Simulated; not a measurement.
All-electron atom: Bh III in [Rn] 5f14 6d4 7s1. Method: scalar-relativistic Kohn-Sham, PBE, spin-polarised, spherical densities, finite nucleus; open shells are filled with parallel spins first (spin-orbit coupling, left out, can overturn this in heavy ions); Fermi nuclear charge, rms radius 5.97 fm (estimated from 0.836 A^(1/3) + 0.57 fm); computed with a radial shooting solver on a logarithmic mesh with Libxc functionals.

Radial electron density D(r) = 4 pi r^2 rho(r):

| r (bohr) | D(r) (e/bohr) | spin D(r) |
|---|---|---|
| 0.00119 | 61.55 | 0.00227 |
| 0.001626 | 82.92 | 0.00293 |
| 0.002203 | 107.0 | 0.00354 |
| 0.00301 | 132.4 | 0.00393 |
| 0.004112 | 153.6 | 0.00374 |
| 0.005618 | 164.3 | 0.00264 |
| 0.007614 | 160.4 | 0.000666 |
| 0.0104 | 146.4 | -0.00140 |
| 0.01421 | 140.4 | -0.00127 |
| 0.01926 | 161.9 | 0.00395 |
| 0.02631 | 204.3 | 0.0173 |
| 0.03594 | 219.4 | 0.0432 |
| 0.04871 | 188.1 | 0.0889 |
| 0.06655 | 179.6 | 0.135 |
| 0.09092 | 216.6 | 0.0848 |
| 0.1242 | 186.5 | -0.0250 |
| 0.1683 | 145.5 | 0.102 |
| 0.23 | 167.7 | 0.207 |
| 0.3142 | 112.3 | 0.0164 |
| 0.4258 | 64.65 | 0.313 |
| 0.5817 | 64.26 | 0.353 |
| 0.7947 | 41.51 | 0.00309 |
| 1.077 | 22.63 | 1.01 |
| 1.471 | 11.06 | 2.66 |
| 2.01 | 4.439 | 2.75 |
| 2.746 | 1.520 | 1.38 |
| 3.722 | 0.3261 | 0.322 |
| 5.085 | 0.02686 | 0.0268 |
| 6.946 | 0.0005485 | 0.000548 |

D(r) has 5 maxima, at r = 0.00604, 0.0334, 0.0969, 0.228, 0.528 bohr, and minima at 0.0133, 0.0595, 0.166, 0.447 bohr, inside which lie 1.79, 10.60, 30.26, 62.99 electrons.

Run time: the run behind this took 0.41 s on one thread (processor not recorded).
